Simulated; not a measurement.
Basis-set extrapolation for `CC(N)[SiH2]F` (PBE0-D4/def2-TZVP geometry, frozen core). Multiplicity 1, RHF reference.

|  | def2-TZVPP | def2-QZVPP |
| --- | --- | --- |
| HF | -523.383405 | -523.404131 |
| MP2 correlation | -0.942094 | -1.013750 |
| CCSD(T) correlation | -1.021601 | not run |

Energies in hartree. Use E(X) = E(∞) + A·exp(−7.88·√X) for Hartree–Fock and E(X) = E(∞) + B·X^(−2.97) for correlation, with X = 3 and 4, and add CCSD(T) minus MP2 of the smaller set to the MP2 limit.

Question: What is the CCSD(T) energy at the basis-set limit?

Answer: HF limit: -523.404131 + (-0.020726) × 0.13774 = -523.40699. MP2 limit: -1.013750 + (-0.071656) × 0.74074 = -1.06683. Higher-order term: -1.021601 − (-0.942094) = -0.07951. Total: -524.55333 hartree, 93.1 kcal/mol below CCSD(T)/def2-TZVPP.

Wall times of runs on this molecule (13 atoms): PBE0-D4/def2-TZVPP single point, 2.3 s; PBE0-D4/def2-TZVP vibrational analysis, 2.2 min. They ran on 4 threads of Intel Xeon Platinum 8488C. The hosts were shared with other jobs. The program was a development build.
